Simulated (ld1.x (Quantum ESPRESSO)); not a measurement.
## Plane-wave convergence, TM potential for manganese

ld1.x (Quantum ESPRESSO) 7.5 input, shortened:

```
&input
   title='Mn', zed=25., rel=0, dft='BLYP', iswitch=3,
   config='[Ar] 3d5 4s1 4p0'
 /
 &inputp
   pseudotype=2, tm=.true., lloc=0,
   nlcc=.true., rcore=0.50
 /
3
3P  2  1   6.00   0.00  0.85  0.85  0.0
3D  3  2   5.00   0.00  0.95  0.95  0.0
4S  1  0   1.00   0.00  1.90  1.90  0.0
 &test
   configts(1)='3p6 3d5 4s1 4p0'
 /
```

The pseudo-atom Hamiltonian at the reference potential is diagonalised in spherical Bessel functions j_l(qr) that vanish at 20 bohr, with q² up to the cutoff. All-electron valence levels (Ry): 3p -4.5808, 4p -0.5318, 3d -1.1064, 4s -0.8675.

Q: How do the lowest levels (Ry) of each channel move with the cutoff, and are there ghosts?

A:

```
cutoff (Ry)     p #1     p #2     p #3     d #1     d #2     s #1     f #1  Σ f·Δε (mRy)
          8  -1.1889  -0.3112  -0.1097  -0.2201  -0.0747  -0.8519  -0.0626       24798.5
         25  -4.1429  -0.4557  -0.1473  -0.2227  -0.0761  -0.8660  -0.0626        7047.5
         50  -4.5604  -0.4611  -0.1485  -0.2615  -0.0952  -0.8673  -0.0626        4347.1
        100  -4.5753  -0.4615  -0.1486  -0.8477  -0.1780  -0.8675  -0.0626        1326.7
        180  -4.5804  -0.4615  -0.1486  -1.1033  -0.1852  -0.8675  -0.0626          17.7
        400  -4.5808  -0.4615  -0.1486  -1.1064  -0.1853  -0.8675  -0.0626           0.0
```

Result: no extra level below or beside the all-electron valence levels (p, d, s, f tested); 10 mRy is reached at 200 Ry and 1 mRy at 300 Ry.

Its largest configuration-test error is -303 meV.

The run behind this needed 2.8 s of wall time on one thread (processor not recorded).
